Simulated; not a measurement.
A set of 12 reactions (ligand exchange), with CCSD(T)/CBS values in kJ/mol:

| reaction | ΔE |
| --- | --- |
| `N[SiH2]S[SiH](N)Cl` + `CCO` → `CCO[SiH2]N` + `N[SiH](S)Cl` | -33.5 |
| `[NH2][Hf]([F])([Cl])[Br]` + H–F → `[NH2][Hf]([F])([F])[Cl]` + HBr | -8.0 |
| `N[SiH](N)O` + `N[SiH3]` → `N[SiH](N)N[SiH3]` + H₂O | 32.5 |
| `[Br][Ga]([Br])[Br]` + `CNC` → `C[N](C)[Ga]([Br])[Br]` + HBr | 65.2 |
| `F[SiH2]S[SiH3]` + `BO` → `BO[SiH2]S[SiH3]` + H–F | 42.9 |
| `BC(F)C[SiH3]` + `OCF` → `BOCF` + `FCC[SiH3]` | -138.9 |
| `F[SiH2][AlH2]` + `BCO` → `BCO[SiH2][AlH2]` + H–F | 42.8 |
| `C[O][GeH]` + `[SiH3]N[SiH3]` → `[SiH3][N]([SiH3])[GeH]` + CH₃OH | 2.1 |
| `C[Si](O)(Cl)Br` + CH₃OH → `CO[Si](C)(O)Cl` + HBr | -14.4 |
| `O[SiH2]O[SiH2][SiH3]` + `[NH2][GeH2][OH]` → `O[SiH2][NH][GeH2][OH]` + `O[SiH2][SiH3]` | 43.2 |
| `O[SiH2]O[SiH2][SiH3]` + HBr → `[SiH3][SiH2]Br` + `O[SiH2]O` | 2.9 |
| `F[CH2][AlH][O][SiH3]` + H–F → `F[CH2][AlH][F]` + `O[SiH3]` | -19.1 |

Gas-phase electronic energies from the program, PBE0-D4/def2-TZVP geometries. CBS: MP2 limit from def2 TZ/QZ plus the TZ coupled-cluster correction, frozen cores. This one scheme is used for every species. DFT in def2-TZVPP. B3LYP here is the variant with VWN-RPA as its local correlation; programs differ in this. Elements past krypton have def2 core potentials. For Br, Ga, Ge, Hf outer-core shells are correlated without core-valence functions, which leaves a few kJ/mol of doubt a bond. Scalar relativity is left out up to krypton. Each species was taken in one conformer, which may not be the lowest. Close contacts that the SMILES don't draw, and that count in the energies: O···B 1.68 Å in `BCO`.

(1) Give the mean, mean absolute and largest difference (level minus CCSD(T)/CBS, kJ/mol) for: r2SCAN-D4, PBE0-D4, B3LYP-D4, ωB97X-V, PBE, PBE0, HF/def2-TZVPP, MP2/def2-TZVPP, SCS-MP2/def2-TZVPP, CCSD/def2-TZVPP, HF/def2-QZVPP, MP2/def2-QZVPP, MP2/CBS(def2), CCSD/CBS(def2). (Best estimate.)

The largest T1 diagnostic in the set is 0.016, for `C[O][GeH]` (customary mark 0.02).

CCSD(T)/CBS is a level of theory with its own doubt, and the functionals carry their triple-zeta basis error, so these figures describe this set and don't rank the functionals.

Results:

(1) Computed: 
```json
{"level": "r2SCAN-D4", "mean": "2.4", "mean absolute": "5.5", "largest": "-12.0"}
{"level": "PBE0-D4", "mean": "2.3", "mean absolute": "4.9", "largest": "12.9"}
{"level": "B3LYP-D4", "mean": "0.6", "mean absolute": "4.9", "largest": "-13.5"}
{"level": "ωB97X-V", "mean": "1.1", "mean absolute": "5.0", "largest": "-15.9"}
{"level": "PBE", "mean": "3.2", "mean absolute": "10.4", "largest": "-15.9"}
{"level": "PBE0", "mean": "3.3", "mean absolute": "7.6", "largest": "18.5"}
{"level": "HF/def2-TZVPP", "mean": "2.7", "mean absolute": "14.9", "largest": "35.9"}
{"level": "MP2/def2-TZVPP", "mean": "0.4", "mean absolute": "1.7", "largest": "4.3"}
{"level": "SCS-MP2/def2-TZVPP", "mean": "0.3", "mean absolute": "3.4", "largest": "-5.9"}
{"level": "CCSD/def2-TZVPP", "mean": "0.0", "mean absolute": "3.9", "largest": "-7.7"}
{"level": "HF/def2-QZVPP", "mean": "2.4", "mean absolute": "15.8", "largest": "34.2"}
{"level": "MP2/def2-QZVPP", "mean": "0.4", "mean absolute": "1.9", "largest": "5.9"}
{"level": "MP2/CBS(def2)", "mean": "0.5", "mean absolute": "2.8", "largest": "7.9"}
{"level": "CCSD/CBS(def2)", "mean": "0.2", "mean absolute": "2.2", "largest": "-4.5"}
```

Wall times of runs on species here (2 to 14 atoms): PBE0-D4/def2-TZVPP single point (40 runs), 0.15 to 7.5 s each on 2 to 4 threads, plus one NVIDIA H100 GPU for 4 of the runs; r2SCAN-D4/def2-TZVPP single point (40 runs), 0.45 to 10 s each on 2 to 4 threads, plus one NVIDIA H100 GPU for 4 of the runs; wB97X-V/def2-TZVPP single point (40 runs), 0.4 to 17 s each on 2 to 4 threads, plus one NVIDIA H100 GPU for 4 of the runs; MP2/def2-QZVPP single point (32 runs), 4.3 to 49 s each on 2 to 4 threads, plus one NVIDIA H100 GPU for 4 of the runs; PBE0-D4/def2-TZVP relaxation (40 runs), 0.76 s to 2.1 min each on 2 to 4 threads, plus one NVIDIA H100 GPU for 4 of the runs; PBE0-D4/def2-TZVP vibrational analysis (31 runs), 0.8 s to 8.5 min each on 2 to 4 threads, plus one NVIDIA H100 GPU for one of the runs. They ran on various AMD EPYC, Arm Neoverse and Intel Xeon processors (where recorded). Some hosts and some GPUs were shared, so the times are rough. The program was a development build.
